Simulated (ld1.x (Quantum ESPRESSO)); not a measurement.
# Logarithmic derivatives: Lr (Z = 103), TM

lawrencium (Lr), norm-conserving Troullier–Martins (Kleinman–Bylander form), made with ld1.x (Quantum ESPRESSO) 7.5 (PBEsol, scalar-relativistic). Core [Xe] 4f14 5d10, reference 5f14 6s2 6p6 6d0 7s1 7p0 (charge +2). Waves: 6s (bound): rc 1.45 bohr; 6d (bound, empty): rc 2.45 bohr; 5f (bound): rc 1.00 bohr; 6p (bound): rc 1.40 bohr. Local part: the p channel. Core correction: a·sin(br)/r model core inside 0.70 bohr.

Occupied shells without a wave of their own: 7s. They enter only through the test configuration that unscreens the potential, and ld1.x also counts them in the model core charge.

The phase is arctan(r·u′/u) with u = r·R(r), unwrapped; energies in Ry, scanned from -8 to 5 Ry. A pole is an energy at which the radial function vanishes at the test radius. The pseudo phase is shifted by a multiple of π to meet the all-electron one at the reference energy, and phase errors are pseudo minus all-electron; the curves can meet again beyond the range given. Levels narrower than the energy grid can be missing from the lists of poles.

Problem. For each channel, where are the poles, and over which energies does the pseudopotential scatter like the atom?

Solution.

```json
{"channel": "s", "radius (bohr)": "2.64", "reference energy (Ry)": "-6.45", "poles, all-electron": "-6.41, 1.61", "poles, pseudo": "-6.41, 1.43", "unbroken range about the reference energy with phases within 0.05 rad": "below -1.6", "phase error 1 Ry above the reference energy (rad)": "-0.000"}
{"channel": "p", "radius (bohr)": "2.64", "reference energy (Ry)": "-3.40", "poles, all-electron": "-3.16, 4.19", "poles, pseudo": "-3.16, 3.98", "unbroken range about the reference energy with phases within 0.05 rad": "below 0.1", "phase error 1 Ry above the reference energy (rad)": "-0.001"}
{"channel": "d", "radius (bohr)": "2.64", "reference energy (Ry)": "-1.14", "poles, all-electron": "-0.01", "poles, pseudo": "-0.01", "unbroken range about the reference energy with phases within 0.05 rad": "below 2.2", "phase error 1 Ry above the reference energy (rad)": "-0.002"}
{"channel": "f", "radius (bohr)": "2.64", "reference energy (Ry)": "-2.08", "poles, all-electron": "-2.03, 3.65", "poles, pseudo": "-2.03, 3.91", "unbroken range about the reference energy with phases within 0.05 rad": "below 0.6", "phase error 1 Ry above the reference energy (rad)": "+0.002"}
```

ld1.x takes every shell without a wave as core, so the model core holds the 7s electrons as well and exchange and correlation see them twice. This cancels in the reference configuration, but the file is broken for other ones, and its errors say nothing about a proper core correction.

Phases in the f channel:

```csv
E (Ry),all-electron,pseudo
-8.00,1.434,1.434
-7.52,1.429,1.430
-7.04,1.425,1.425
-6.56,1.419,1.419
-6.08,1.413,1.413
-5.60,1.406,1.406
-5.12,1.397,1.397
-4.64,1.388,1.388
-4.16,1.376,1.376
-3.68,1.362,1.362
-3.20,1.342,1.342
-2.72,1.309,1.310
-2.24,1.157,1.157
-1.76,-1.785,-1.785
-1.28,-1.859,-1.858
-0.80,-1.927,-1.925
-0.32,-2.028,-2.022
0.16,-2.221,-2.204
0.64,-2.697,-2.635
1.12,-3.652,-3.545
1.60,-4.235,-4.179
2.08,-4.465,-4.431
2.56,-4.579,-4.554
3.04,-4.649,-4.628
3.52,-4.700,-4.679
4.00,-4.742,-4.719
4.48,-4.781,-4.754
4.96,-4.822,-4.787
```

Cost: the run behind this took 4.3 s of wall time on one thread (processor not recorded).
